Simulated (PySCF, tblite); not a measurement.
Isomers of C9H7OP, one GFN2-xTB conformer each. Single-point energies are computed at PBE0/pcSseg-1 (PySCF, gas phase, no added dispersion term), electronic only.

| SMILES | GFN2-xTB relative energy (kJ/mol) |
| --- | --- |
| C#Cc1ccc(C(C)=O)pc1 | 209.8 |
| C=Cc1oc2ccccc2p1 | 19.2 |
| c1ccc(-c2occp2)cc1 | 0.0 |
| C#Cc1cccpc1C(C)=O | 220.4 |
| c1ccc(-c2cocp2)cc1 | 12.3 |
| C#Cc1ccpc(C(C)=O)c1 | 209.8 |

Conformers: `[CH:1]#[C:2][c:3]1[cH:4][cH:5][c:6]([C:7]([CH3:8])=[O:9])[p:10][cH:11]1` with C5–C6–C7–C8 -1°; `[CH2:1]=[CH:2][c:3]1[o:4][c:5]2[cH:6][cH:7][cH:8][cH:9][c:10]2[p:11]1` with C1–C2–C3–O4 0°; `[cH:1]1[cH:2][cH:3][c:4](-[c:5]2[o:6][cH:7][cH:8][p:9]2)[cH:10][cH:11]1` with C3–C4–C5–O6 0°; `[CH:1]#[C:2][c:3]1[cH:4][cH:5][cH:6][p:7][c:8]1[C:9]([CH3:10])=[O:11]` with P7–C8–C9–C10 20°; `[cH:1]1[cH:2][cH:3][c:4](-[c:5]2[cH:6][o:7][cH:8][p:9]2)[cH:10][cH:11]1` with C3–C4–C5–C6 -19°; `[CH:1]#[C:2][c:3]1[cH:4][cH:5][p:6][c:7]([C:8]([CH3:9])=[O:10])[cH:11]1` with P6–C7–C8–C9 180°.

**Question.** What does PBE0/pcSseg-1 give for the same structures?

**Answer.** 
```json
{"SMILES": "c1ccc(-c2occp2)cc1", "PBE0/pcSseg-1 E (Eh)": "-763.04354", "PBE0/pcSseg-1 (kJ/mol)": "0.0", "GFN2-xTB (kJ/mol)": "0.0", "point group": "Cs"}
{"SMILES": "C=Cc1oc2ccccc2p1", "PBE0/pcSseg-1 E (Eh)": "-763.03756", "PBE0/pcSseg-1 (kJ/mol)": "15.7", "GFN2-xTB (kJ/mol)": "19.2", "point group": "Cs"}
{"SMILES": "c1ccc(-c2cocp2)cc1", "PBE0/pcSseg-1 E (Eh)": "-763.03651", "PBE0/pcSseg-1 (kJ/mol)": "18.4", "GFN2-xTB (kJ/mol)": "12.3", "point group": "C1"}
{"SMILES": "C#Cc1ccpc(C(C)=O)c1", "PBE0/pcSseg-1 E (Eh)": "-762.97682", "PBE0/pcSseg-1 (kJ/mol)": "175.2", "GFN2-xTB (kJ/mol)": "209.8", "point group": "Cs"}
{"SMILES": "C#Cc1ccc(C(C)=O)pc1", "PBE0/pcSseg-1 E (Eh)": "-762.97598", "PBE0/pcSseg-1 (kJ/mol)": "177.4", "GFN2-xTB (kJ/mol)": "209.8", "point group": "Cs"}
{"SMILES": "C#Cc1cccpc1C(C)=O", "PBE0/pcSseg-1 E (Eh)": "-762.96960", "PBE0/pcSseg-1 (kJ/mol)": "194.1", "GFN2-xTB (kJ/mol)": "220.4", "point group": "C1"}
```

Both levels put the same isomer lowest; measured from each level's own lowest isomer, the values differ by up to 34.6 kJ/mol (C#Cc1ccpc(C(C)=O)c1: 209.8 against 175.2). As drawn, the highest has a C=O bond and a C≡C bond, which the lowest lacks. Neighbours about 10 kJ/mol apart or less (C=Cc1oc2ccccc2p1 and c1ccc(-c2cocp2)cc1; C#Cc1ccpc(C(C)=O)c1 and C#Cc1ccc(C(C)=O)pc1) can change places with a better method, another conformer or zero-point energy.

**Question.** Which frontier levels, dipoles and rotational constants go with these structures?

**Answer.** 
```json
{"SMILES": "c1ccc(-c2occp2)cc1", "HOMO (eV, PBE0/pcSseg-1)": "-6.18", "LUMO (eV)": "-1.69", "dipole (D)": "1.05", "A, B, C (MHz)": "2734, 628.0, 510.7"}
{"SMILES": "C=Cc1oc2ccccc2p1", "HOMO (eV, PBE0/pcSseg-1)": "-6.27", "LUMO (eV)": "-1.95", "dipole (D)": "0.97", "A, B, C (MHz)": "2358, 712.0, 546.9"}
{"SMILES": "c1ccc(-c2cocp2)cc1", "HOMO (eV, PBE0/pcSseg-1)": "-6.65", "LUMO (eV)": "-1.07", "dipole (D)": "1.05", "A, B, C (MHz)": "2751, 602.2, 498.9"}
{"SMILES": "C#Cc1ccpc(C(C)=O)c1", "HOMO (eV, PBE0/pcSseg-1)": "-7.05", "LUMO (eV)": "-2.56", "dipole (D)": "3.72", "A, B, C (MHz)": "1597, 720.6, 498.1"}
{"SMILES": "C#Cc1ccc(C(C)=O)pc1", "HOMO (eV, PBE0/pcSseg-1)": "-7.29", "LUMO (eV)": "-2.59", "dipole (D)": "4.01", "A, B, C (MHz)": "2631, 563.7, 465.6"}
{"SMILES": "C#Cc1cccpc1C(C)=O", "HOMO (eV, PBE0/pcSseg-1)": "-7.04", "LUMO (eV)": "-2.37", "dipole (D)": "2.80", "A, B, C (MHz)": "1298, 1039, 585.6"}
```

**Question.** What happens when harmonic zero-point energies from GFN2-xTB frequencies are added?

**Answer.** 
```json
{"SMILES": "c1ccc(-c2occp2)cc1", "ZPE (kJ/mol)": "344.2", "electronic (kJ/mol)": "0.0", "with ZPE (kJ/mol)": "0.0"}
{"SMILES": "C=Cc1oc2ccccc2p1", "ZPE (kJ/mol)": "342.6", "electronic (kJ/mol)": "15.7", "with ZPE (kJ/mol)": "14.1"}
{"SMILES": "c1ccc(-c2cocp2)cc1", "ZPE (kJ/mol)": "344.2", "electronic (kJ/mol)": "18.4", "with ZPE (kJ/mol)": "18.4"}
{"SMILES": "C#Cc1ccpc(C(C)=O)c1", "ZPE (kJ/mol)": "332.3", "electronic (kJ/mol)": "175.2", "with ZPE (kJ/mol)": "163.2"}
{"SMILES": "C#Cc1ccc(C(C)=O)pc1", "ZPE (kJ/mol)": "332.5", "electronic (kJ/mol)": "177.4", "with ZPE (kJ/mol)": "165.6"}
{"SMILES": "C#Cc1cccpc1C(C)=O", "ZPE (kJ/mol)": "331.7", "electronic (kJ/mol)": "194.1", "with ZPE (kJ/mol)": "181.6"}
```

The zero-point energies span 12.5 kJ/mol. The order is unchanged.

**Question.** As an exercise, what shares would exp(−E/RT) give at 2000 K from these electronic energies alone (no entropy, no degeneracies)?

**Answer.** RT = 16.629 kJ/mol: c1ccc(-c2occp2)cc1 58.2 %, C=Cc1oc2ccccc2p1 22.6 %, c1ccc(-c2cocp2)cc1 19.2 %, C#Cc1ccpc(C(C)=O)c1 under 0.1 %, C#Cc1ccc(C(C)=O)pc1 under 0.1 %, C#Cc1cccpc1C(C)=O under 0.1 %.

Wall-clock times with 18 atoms in the input, where recorded: PBE0/pcSseg-1 NMR shielding in PySCF (6 runs), 46 s to 2.3 min each. They ran on one thread of various Arm Neoverse and Intel Xeon processors (where recorded). Each time covers all that its run computed. Some hosts were shared with other jobs, which can slow a run.
